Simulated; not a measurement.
Isolated molecules relaxed with PBE0-D4/def2-TZVP; ΔE leaves out vibrations. CCSD(T)/CBS is the MP2 limit (def2-TZVPP, def2-QZVPP) plus CCSD(T) − MP2 in def2-TZVPP, frozen cores. DFT in def2-TZVPP. B3LYP here is the variant with VWN-RPA as its local correlation; programs differ in this. HSE06 is defined as in plane-wave codes. For Ge outer-core shells are correlated without core-valence functions, which leaves a few kJ/mol of doubt a bond. Scalar relativity is left out up to krypton. Each species was taken in one conformer, which may not be the lowest.

`[CH3][Ge]([Cl])([Cl])[Cl]` + `C#C[O][Zn][CH3]` → `C#[C][Ge]([Cl])([Cl])[Cl]` + `C[O][Zn][CH3]`  (redistribution)

```csv
level,ΔE (kcal/mol),difference from CCSD(T)/CBS
LDA (SPW92),17.2,6.2
PBE-D4,14.9,3.9
revPBE-D4,14.1,3.1
BLYP-D4,12.5,1.5
r2SCAN-D4,14.5,3.5
B97M-V,13.4,2.4
PBE0-D4,15.3,4.3
B3LYP-D4,13.2,2.2
r2SCANh-D4,14.8,3.8
r2SCAN0-D4,15.2,4.2
HSE06-D4,15.4,4.4
BHLYP-D4,13.3,2.3
CAM-B3LYP-D4,13.0,2.0
ωB97X-V,12.8,1.8
PBE-QIDH,13.5,2.5
PBE,14.9,3.9
revPBE,14.3,3.3
BLYP,12.6,1.6
r2SCAN,14.5,3.5
PBE0,15.4,4.4
B3LYP,13.3,2.3
r2SCANh,14.8,3.8
r2SCAN0,15.2,4.2
HSE06,15.4,4.4
BHLYP,13.5,2.5
CAM-B3LYP,13.1,2.1
LC-ωPBE,14.3,3.3
RPA@PBE/def2-TZVPP,8.5,-2.5
HF/def2-SVP,14.0,3.0
CCSD(T)/def2-SVP,12.2,1.2
HF/def2-TZVPP,12.6,1.6
MP2/def2-TZVPP,10.1,-0.9
SCS-MP2/def2-TZVPP,9.0,-2.0
CCSD/def2-TZVPP,10.4,-0.6
CCSD(T)/def2-TZVPP,10.2,-0.8
HF/def2-QZVPP,12.8,1.8
SCS-MP2/def2-QZVPP,9.4,-1.6
HF/CBS(def2),12.8,1.8
MP2/CBS(def2),10.9,-0.1
CCSD/CBS(def2),11.2,0.2
CCSD(T)/CBS,11.0,0
```

Largest T1 diagnostic among the species: 0.016.

From r2SCAN to r2SCAN0 (25 % exact exchange), in def2-TZVPP and without D4, ΔE moves by +0.7 kcal/mol. At CCSD(T), def2-SVP lies +1.2 kcal/mol from the extrapolated value and def2-TZVPP −0.8 kcal/mol. In def2-TZVPP, CCSD(T) changes the Hartree–Fock value by −2.4 kcal/mol (the triples alone add −0.2 kcal/mol) and MP2 by −2.5 kcal/mol.

Wall times of runs on species here (7 to 10 atoms): revPBE-D4/def2-TZVPP single point (4 runs), 2.5 to 9 s each on 2 to 4 threads; CAM-B3LYP-D4/def2-TZVPP single point (4 runs), 4.8 to 13 s each on 2 to 4 threads; wB97X-V/def2-TZVPP single point (4 runs), 9.5 to 19 s each on 2 to 4 threads; PBE0-D4/def2-TZVP vibrational analysis (4 runs), 68 s to 2.7 min each on 2 to 4 threads, plus one NVIDIA H100 GPU for 3 of the runs. They ran on AMD EPYC 7R13 or Arm Neoverse V1 (where recorded). Some hosts and some GPUs were shared with other jobs. The program was a development build.
